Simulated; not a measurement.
All-electron atom: Lr+ in [Hg] 5f14 6p5.5 7s2 6d0.5 (fractional occupations, a model configuration). All-electron calculation, scalar-relativistic Kohn-Sham, exchange-only PBE, spin-polarised, spherical densities, finite nucleus; open shells are filled with parallel spins first (spin-orbit coupling, left out, can overturn this in heavy ions); Fermi nuclear charge, rms radius 5.95 fm (estimated from 0.836 A^(1/3) + 0.57 fm). Program: a radial shooting solver on a logarithmic mesh with Libxc functionals.

Normalised radial functions P(r) = r R(r), r in bohr:

| r | 6p down | 7s up | 6d down |
|---|---|---|---|
| 0.002029 | 0.0106 | 0.0459 | 0.0001 |
| 0.002772 | 0.0169 | 0.0503 | 0.0002 |
| 0.003817 | 0.0272 | 0.0522 | 0.0004 |
| 0.005215 | 0.0425 | 0.0495 | 0.0008 |
| 0.007181 | 0.0655 | 0.0395 | 0.0019 |
| 0.009811 | 0.0961 | 0.0203 | 0.0042 |
| 0.01351 | 0.1342 | -0.0095 | 0.0090 |
| 0.01861 | 0.1705 | -0.0448 | 0.0186 |
| 0.02542 | 0.1847 | -0.0716 | 0.0357 |
| 0.035 | 0.1465 | -0.0695 | 0.0640 |
| 0.04782 | 0.0328 | -0.0216 | 0.0997 |
| 0.06586 | -0.1398 | 0.0603 | 0.1290 |
| 0.08997 | -0.2502 | 0.1057 | 0.1171 |
| 0.1239 | -0.1422 | 0.0379 | 0.0290 |
| 0.1693 | 0.1689 | -0.1026 | -0.1084 |
| 0.2331 | 0.3462 | -0.1262 | -0.1799 |
| 0.3185 | 0.0442 | 0.0611 | -0.0593 |
| 0.4386 | -0.4430 | 0.2032 | 0.1845 |
| 0.5991 | -0.3692 | 0.0164 | 0.2680 |
| 0.8251 | 0.3306 | -0.2805 | 0.0400 |
| 1.127 | 0.8973 | -0.2434 | -0.3248 |
| 1.552 | 0.8934 | 0.1514 | -0.5929 |
| 2.121 | 0.5312 | 0.5411 | -0.6507 |
| 2.92 | 0.1935 | 0.6486 | -0.5403 |
| 3.99 | 0.0423 | 0.4660 | -0.3521 |
| 5.494 | 0.0044 | 0.2062 | -0.1695 |
| 7.506 | 0.0002 | 0.0528 | -0.0552 |
| 10.34 | 0.0000 | 0.0060 | -0.0095 |

6p down: eigenvalue -37.597 eV, 4 radial nodes at r = 0.0510, 0.145, 0.327, 0.721 bohr, <r> = 1.50 bohr, 90 % of the charge inside 2.17 bohr. 7s up: eigenvalue -11.341 eV, 6 radial nodes at r = 0.0123, 0.0523, 0.135, 0.293, 0.609, 1.40 bohr, <r> = 3.16 bohr, 90 % of the charge inside 4.60 bohr. 6d down (empty): eigenvalue -7.552 eV, 3 radial nodes at r = 0.133, 0.345, 0.855 bohr, <r> = 2.67 bohr, 90 % of the charge inside 4.22 bohr.

Run time: the calculation behind this needed 0.43 s (wall time) on one thread (processor not recorded).
